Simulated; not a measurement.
`C[O][Al]([NH2])[SiH3]` at its PBE0-D4/def2-TZVP geometry, where that method's forces vanish. Total charge 0; spin multiplicity 1.

```xyz
13

C    -0.0316   -0.4650    2.3082
O     0.1433   -1.0689    1.0634
Al    0.1239   -0.5224   -0.5349
N     0.4101   -1.7235   -1.7923
Si   -0.2836    1.8284   -1.0710
H    -0.2239    0.6141    2.2343
H    -0.8776   -0.9194    2.8354
H     0.8621   -0.6033    2.9264
H     0.5829   -2.7026   -1.6310
H     0.4228   -1.5194   -2.7778
H    -0.2527    2.0793   -2.5403
H    -1.6135    2.2835   -0.5720
H     0.7378    2.7194   -0.4482
```

(1) What forces (eV/Å) does PBE-D4/def2-TZVPP give on these atoms in the Gaussian-basis code of the program? (Best estimate.)

Results:

(1) The calculation gave: 
```
C1  -0.030  0.111  0.191
O2   0.072 -0.373 -0.070
Al3 -0.050  0.321 -0.177
N4  -0.016  0.063  0.083
Si5  0.022 -0.128  0.023
H6  -0.043  0.235  0.009
H7  -0.183 -0.092  0.133
H8   0.189 -0.024  0.153
H9   0.063 -0.347  0.031
H10  0.007  0.055 -0.340
H11  0.002  0.031 -0.143
H12 -0.128  0.052  0.047
H13  0.095  0.094  0.059
```

Wall-clock times of runs on this molecule (13 atoms): PBE-D4/def2-TZVPP single point, 3.3 s; PBE0-D4/def2-TZVPP single point, 4.1 s; PBE0-D4/def2-TZVP relaxation, 2 min. They ran on 4 threads of Arm Neoverse V1. The hosts were shared with other jobs. The program was a development build.
